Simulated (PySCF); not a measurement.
## Distorted geometries of [Eu(Cp)]2+

[Eu(Cp)]2+ (singlet in the valence; each metal's 4f electrons, 6 of them, lie in its core potential, out of spins and levels). PySCF 2.14.0, RKS PBE0, Eu lcecp-1-SVP with ECP52, C def2-SVP, H def2-SVP; non-relativistic Hamiltonian with scalar-relativistic core potentials where named; density fitting; no spin-orbit coupling. Relaxed geometry:

```xyz
11

Eu    0.0000    0.0000   -0.6267
C     1.2101    0.0000    1.6129
C     0.3739    1.1509    1.6129
C    -0.9790    0.7113    1.6129
C    -0.9790   -0.7113    1.6129
C     0.3739   -1.1509    1.6129
H     2.3045    0.0000    1.6592
H     0.7121    2.1918    1.6592
H    -1.8644    1.3546    1.6592
H    -1.8644   -1.3546    1.6592
H     0.7121   -2.1918    1.6592
```

Q: Order these distorted geometries by energy above the relaxed one, lowest first.
A.
```xyz
11

Eu   -0.0751   -0.1358   -0.5701
C     1.3338   -0.0223    1.7184
C     0.3703    1.1271    1.5987
C    -1.0226    0.7925    1.5056
C    -1.0255   -0.7611    1.5885
C     0.4522   -1.1744    1.5055
H     2.2220    0.1728    1.6468
H     0.9095    2.1309    1.7828
H    -1.9626    1.4006    1.6153
H    -1.7717   -1.4257    1.6698
H     0.5695   -2.1046    1.6729
```
B.
```xyz
11

Eu    0.0146   -0.0270   -0.6139
C     1.2101    0.0400    1.6208
C     0.4396    1.1623    1.5785
C    -1.0117    0.7508    1.5825
C    -0.9650   -0.7059    1.5785
C     0.3681   -1.1398    1.6415
H     2.3001    0.0000    1.6362
H     0.7138    2.1500    1.7111
H    -1.8961    1.2998    1.6695
H    -1.8466   -1.3409    1.6166
H     0.6732   -2.1892    1.7128
```
C.
```xyz
11

Eu    0.0548   -0.1286   -0.4593
C     1.1494   -0.0445    1.7225
C     0.2327    1.0794    1.5348
C    -0.6130    0.8419    1.5705
C    -1.0431   -0.8300    1.6354
C     0.2689   -1.3445    1.6616
H     2.2041    0.0039    1.6694
H     0.7590    2.3814    1.6429
H    -1.9857    1.4926    1.5765
H    -1.8122   -1.3218    1.5238
H     0.7849   -2.1299    1.6563
```

A: B (0.44 eV), A (3.17 eV), C (23.98 eV).

Q: Which forces (eV/Å) act in the one that lies 0.44 eV up?

A: 
```
Eu   0.03  0.08 -0.57
C    0.91 -2.64  0.09
C   -4.79 -0.80  0.35
C    4.32 -2.66 -0.31
C   -0.64  1.61  0.64
C    0.54  0.59 -0.33
H    0.20  0.10  0.13
H    0.99  2.47  0.00
H   -1.54  1.44  0.02
H   -0.25 -0.24  0.01
H    0.21  0.05 -0.03
```
Forces carry noise of the integration grid, about 0.01 to 0.03 eV/Å.

An lcecp potential fixes the number of 4f electrons, so in runs with it no electron can move into or out of that shell.

Run times: 4 timed runs behind this (inputs of 11 atoms) took 8.8 to 37 s of wall time each, on 2 threads of Arm Neoverse V1. The hosts were shared, so the times are rough.
